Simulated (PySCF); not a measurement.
C₆H₆O, SMILES C#CC1=C(C)CO1.

Coordinates come from a r2SCAN-D4/def2-SVP optimisation. The structure was generated by enumeration, and PubChem lists no compound with its InChIKey, so it may never have been made.

Method: B3LYP/def2-TZVP run with PySCF.

Isolated molecule, no solvent.

Q: Estimate the frontier levels, gap, dipole moment and polarisability. (The exact figures need the calculation; the answer reports its results.)

A: 
The highest occupied level is -6.04 eV. The lowest empty level is -1.03 eV and the orbital gap comes out as 5.02 eV. The dipole moment is 2.03 D and the quadrupole, principal values (traceless, Buckingham form, about the centre of nuclear charge) is -7.24, -4.93, 12.17 D·Å. The mean static polarisability is 76.7 bohr³ (11.37 Å³) and the polarisability, principal values comes out as 47.9, 66.0, 116.3 bohr³.
